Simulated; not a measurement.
Consider the redistribution: `[OH][Ti]([OH])([Cl])[Cl]` + `Cl[CH2][GeH]([Cl])[Cl]` → `[OH][Ti]([Cl])([Cl])[Cl]` + `[OH][GeH]([Cl])[CH2]Cl`.

Program: an electronic-structure code. Geometries: PBE0-D4/def2-TZVP. ΔE: electronic, gas phase. CBS: MP2 limit from def2 TZ/QZ plus the TZ coupled-cluster correction, frozen cores. Functionals use def2-TZVPP. B3LYP here is the variant with VWN-RPA as its local correlation; programs differ in this. For Ge, Ti outer-core shells are correlated without core-valence functions, which leaves a few kJ/mol of doubt a bond. Scalar relativity is left out up to krypton. Each species was taken in one conformer, which may not be the lowest.

Question: Is it downhill or uphill in electronic energy at CCSD(T)/CBS, and by how much? (Estimate.)

Answer: Computed: Uphill: ΔE = +11.3 kJ/mol.

Question: What do these levels give: PBE-D4, r2SCAN-D4, PBE, r2SCAN, B3LYP, MP2/def2-TZVPP, CCSD/def2-TZVPP, HF/def2-QZVPP, MP2/def2-QZVPP, SCS-MP2/def2-QZVPP, HF/CBS(def2), MP2/CBS(def2)? (Best estimate.)

Answer: the program gave: PBE-D4 14.5, r2SCAN-D4 11.6, PBE 13.1, r2SCAN 11.3, B3LYP 13.1, MP2/def2-TZVPP 6.1, CCSD/def2-TZVPP 16.7, HF/def2-QZVPP 17.3, MP2/def2-QZVPP 5.7, SCS-MP2/def2-QZVPP 8.3, HF/CBS(def2) 17.1, MP2/CBS(def2) 6.3 kJ/mol.

Largest T1 diagnostic among the species: 0.024, so the coupled-cluster value is less sure than usual.

In def2-TZVPP, CCSD(T) changes the Hartree–Fock value by −7.8 kJ/mol (the triples alone add −5.6 kJ/mol) and MP2 changes it by −12.8 kJ/mol.

Wall-clock times of runs on species here (6 to 9 atoms): PBE-D4/def2-TZVPP single point (4 runs), 1.9 to 3.6 s each; r2SCAN-D4/def2-TZVPP single point (4 runs), 3.9 to 8 s each; PBE0-D4/def2-TZVP relaxation (4 runs), 23 to 50 s each; CCSD(T)/def2-TZVPP single point (4 runs), 1.7 to 5.1 min each. They ran on 4 threads of various Arm Neoverse and Intel Xeon processors. The hosts were shared with other jobs. The program was a development build.
